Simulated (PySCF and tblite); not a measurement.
The numbers below are computed, except where a source is named.
5 constitutional isomers of C3H4BrF:

| isomer | SMILES |
| --- | --- |
| A | [CH2:1]=[CH:2][C@H:3]([F:4])[Br:5] |
| B | [F:1][C:2]1([Br:3])[CH2:4][CH2:5]1 |
| C | [F:1][CH2:2]/[CH:3]=[CH:4]\[Br:5] |
| D | [CH3:1]/[CH:2]=[C:3](/[F:4])[Br:5] |
| E | [CH3:1]/[C:2]([F:3])=[CH:4]/[Br:5] |

Each isomer is a Boltzmann average at 298.15 K over at most 6 conformers: GFN2-xTB geometries, energies CAM-B3LYP/def2-TZVP (D3(BJ) added where defined), GFN2-xTB thermal terms. Programs: PySCF with density fitting and tblite.

Problem. Rank the isomers by free energy at 298.15 K.

Solution. 
```tsv
isomer	ΔG (kcal/mol)	ΔE, lowest conformer	conformers	largest weight %	rms dipole (D)
E	0.0	0.0	1	100	2.77
D	3.5	3.4	1	100	1.92
A	4.0	4.1	2	58	2.25
C	5.7	5.6	1	100	1.05
B	14.1	12.5	1	100	2.29
```

ΔG is for one enantiomer.

The minima are those of GFN2-xTB; planar forms about aryl–S or allylic bonds may be saddles in DFT. The search found a single conformer for at least one isomer; other rotamers may be missing.

Timing: the run behind this (9 atoms in its input) took 2.3 min of wall time on one thread of Arm Neoverse V1, with a peak memory of 0.76 GiB. The host was shared with other jobs, which can slow a run.
